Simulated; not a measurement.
Two members of one family ((GaE)3 ring), computed with an electronic-structure code in the gas phase. The two geometries come from different levels. Binding counts from free atoms in the multiplicity of their measured ground term, without zero-point energy. The structures are stationary points that may keep the symmetry of their start.

First: (HGaPH)3 ring (singlet, charge 0, PBE0-D4/def2-SVP geometry).

```
atom    x (Å)    y (Å)    z (Å)
 Ga1   0.1930  -0.3756   1.9406
  H2   1.5621  -0.8150   2.5758
  P3  -1.1153  -2.0606   1.0417
 Ga4  -0.2011  -1.5664  -1.0474
  H5  -0.7993  -2.2305  -2.3371
  P6   1.6404  -0.1847  -1.2232
 Ga7   0.5851   1.7334  -0.4891
  H8   0.4295   2.9567  -1.4598
  P9  -0.1598   1.9011   1.7160
 H10  -2.2545  -1.2618   0.6885
 H11   1.6263   0.0559  -2.6291
 H12  -1.5064   1.8475   1.2232
```

| level | HOMO (eV) | LUMO (eV) | gap (eV) | binding per atom (eV) |
| --- | --- | --- | --- | --- |
| PBE-D4/def2-SVP | -5.81 | -2.89 | 2.92 | 2.63 |
| PBE-D4/def2-TZVP | -5.84 | -2.95 | 2.89 | 2.64 |
| PBE0-D4/def2-SVP | -6.80 | -2.21 | 4.59 | 2.60 |
| PBE0-D4/def2-TZVP | -6.80 | -2.25 | 4.55 | 2.62 |
| BHLYP-D4/def2-TZVP | -7.59 | -1.46 | 6.13 | 2.56 |

Second: (ClGaNMe)3 ring (singlet, charge 0, PBE-D4/def2-SVP geometry).

```csv
atom,x (Å),y (Å),z (Å)
Ga1,-1.6513,0.7787,-0.1008
Cl2,-3.6563,1.5829,-0.2382
N3,-1.0102,0.2355,1.5381
C4,-1.8079,0.4257,2.7581
Ga5,0.6490,-0.5630,1.6143
Cl6,1.3526,-1.3618,3.4998
N7,1.6814,-0.7770,0.1041
C8,3.0146,-1.3898,0.1876
Ga9,1.0014,-0.2194,-1.5142
Cl10,2.1312,-0.5927,-3.3213
N11,-0.6540,0.5804,-1.6363
C12,-1.1705,1.0422,-2.9317
H13,-1.5681,1.3830,3.2711
H14,-2.8939,0.4403,2.5287
H15,-1.6288,-0.3902,3.4885
H16,3.0567,-2.1582,0.9879
H17,3.2901,-1.8832,-0.7681
H18,3.8077,-0.6415,0.4099
H19,-2.2783,0.9790,-2.9701
H20,-0.7699,0.4294,-3.7661
H21,-0.8954,2.0998,-3.1414
```

**Question.** Estimate the same table for the second.

**Answer.** 
```csv
level,HOMO (eV),LUMO (eV),gap (eV),binding per atom (eV)
PBE-D4/def2-SVP,-5.78,-2.25,3.53,3.83
PBE-D4/def2-TZVP,-5.94,-2.46,3.48,3.79
PBE0-D4/def2-SVP,-7.09,-1.37,5.73,3.76
PBE0-D4/def2-TZVP,-7.21,-1.56,5.65,3.72
BHLYP-D4/def2-TZVP,-8.39,-0.66,7.73,3.57
```

Cost: 22 timed runs behind this (inputs of 12 to 21 atoms) needed 2.6 to 77 s of wall time each (median 12 s), on 2 to 4 threads of AMD EPYC 7R13 or Intel Xeon at 2.7 GHz, plus one NVIDIA H100 GPU for 10 of the runs. Among them: PBE0-D4/def2-SVP single point (3 runs, 12 to 21 atoms), 5.5 to 13 s each on 2 to 4 threads, plus one NVIDIA H100 GPU for one of the runs; PBE0-D4/def2-SVP relaxation (12 atoms), 54 s on 4 threads. Launch command of the longest: `dft run in.yaml --threads 4 --pin off --events-out ev --progress --plain --max-ram 4787MiB`. This isn't a like-for-like benchmark. The hosts and some GPUs were shared, and the program was a development build.
